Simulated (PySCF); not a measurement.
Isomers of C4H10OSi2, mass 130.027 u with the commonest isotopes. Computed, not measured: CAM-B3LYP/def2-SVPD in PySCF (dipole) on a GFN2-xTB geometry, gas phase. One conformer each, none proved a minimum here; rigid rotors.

Problem. Order these by rotational constant B, smallest first.
A. `[CH2:1]1[CH2:2][C:3]12[CH2:4][SiH2:5][O:6][SiH2:7]2` with C1–C2–C3–C4 -108°, C2–C3–C4–Si5 -123°, C3–C4–Si5–O6 -16°, C4–Si5–O6–Si7 6°
B. `[CH2:1]=[CH:2][C@@H:3]1[CH2:4][Si@@H:5]([OH:6])[SiH2:7]1` with C1–C2–C3–C4 -138°, C4–Si5–O6–H 47°
C. `[OH:1][CH2:2][CH2:3][C:4]1=[CH:5][SiH2:6][SiH2:7]1` with H–O1–C2–C3 45°, O1–C2–C3–C4 -65°, C2–C3–C4–C5 95°
D. `[OH:1][SiH2:2][Si@H:3]1[CH:4]=[CH:5][CH2:6][CH2:7]1` with H–O1–Si2–Si3 59°, O1–Si2–Si3–C4 111°, Si2–Si3–C4–C5 130°, C4–C5–C6–C7 -16°, C5–C6–C7–Si3 22°, Si2–Si3–C7–C6 -139°

Solution. D (902.1 MHz), B (1015 MHz), C (1091 MHz), A (1567 MHz).

Problem. Order these by rotational constant A, smallest first.
A. `[OH:1][CH2:2][CH2:3][C:4]1=[CH:5][SiH2:6][SiH2:7]1` with H–O1–C2–C3 45°, O1–C2–C3–C4 -65°, C2–C3–C4–C5 95°
B. `[OH:1][SiH2:2][Si@H:3]1[CH:4]=[CH:5][CH2:6][CH2:7]1` with H–O1–Si2–Si3 59°, O1–Si2–Si3–C4 111°, Si2–Si3–C4–C5 130°, C4–C5–C6–C7 -16°, C5–C6–C7–Si3 22°, Si2–Si3–C7–C6 -139°
C. `[CH2:1]=[CH:2][C@@H:3]1[CH2:4][Si@@H:5]([OH:6])[SiH2:7]1` with C1–C2–C3–C4 -138°, C4–Si5–O6–H 47°

Solution. A (3061 MHz), C (3912 MHz), B (4514 MHz).

Problem. Order these by radius of gyration √(Σ m r²/M), largest first.
A. `[CH2:1]1[CH2:2][C:3]12[CH2:4][SiH2:5][O:6][SiH2:7]2` with C1–C2–C3–C4 -108°, C2–C3–C4–Si5 -123°, C3–C4–Si5–O6 -16°, C4–Si5–O6–Si7 6°
B. `[OH:1][CH2:2][CH2:3][C:4]1=[CH:5][SiH2:6][SiH2:7]1` with H–O1–C2–C3 45°, O1–C2–C3–C4 -65°, C2–C3–C4–C5 95°
C. `[CH2:1]=[CH:2][C@@H:3]1[CH2:4][Si@@H:5]([OH:6])[SiH2:7]1` with C1–C2–C3–C4 -138°, C4–Si5–O6–H 47°
D. `[OH:1][SiH2:2][Si@H:3]1[CH:4]=[CH:5][CH2:6][CH2:7]1` with H–O1–Si2–Si3 59°, O1–Si2–Si3–C4 111°, Si2–Si3–C4–C5 130°, C4–C5–C6–C7 -16°, C5–C6–C7–Si3 22°, Si2–Si3–C7–C6 -139°

Solution. D (2.216 Å), C (2.146 Å), B (2.115 Å), A (1.878 Å).

| SMILES | point group | Ia (u·Å²) | Ib (u·Å²) | Ic (u·Å²) | κ | μa (D) | μb (D) | μc (D) |
| --- | --- | --- | --- | --- | --- | --- | --- | --- |
| C=C[C@@H]1C[Si@@H](O)[SiH2]1 | C1 | 129.18 | 497.70 | 570.48 | -0.91 | 0.09 | 0.03 | 1.23 |
| O[SiH2][Si@H]1C=CCC1 | C1 | 111.97 | 560.21 | 605.43 | -0.96 | 1.17 | 1.12 | 0.61 |
| OCCC1=C[SiH2][SiH2]1 | C1 | 165.11 | 463.28 | 534.72 | -0.86 | 1.19 | 1.02 | 0.84 |
| C1CC12C[SiH2]O[SiH2]2 | C1 | 165.83 | 322.62 | 429.22 | -0.58 | 1.33 | 1.10 | 0.16 |

Run times: 4 timed runs behind this (TDDFT CAM-B3LYP/def2-SVPD; inputs of 17 atoms) took 67 s to 2.1 min of wall time each, on one thread of various Arm Neoverse and Intel Xeon processors. The hosts were shared with other jobs.
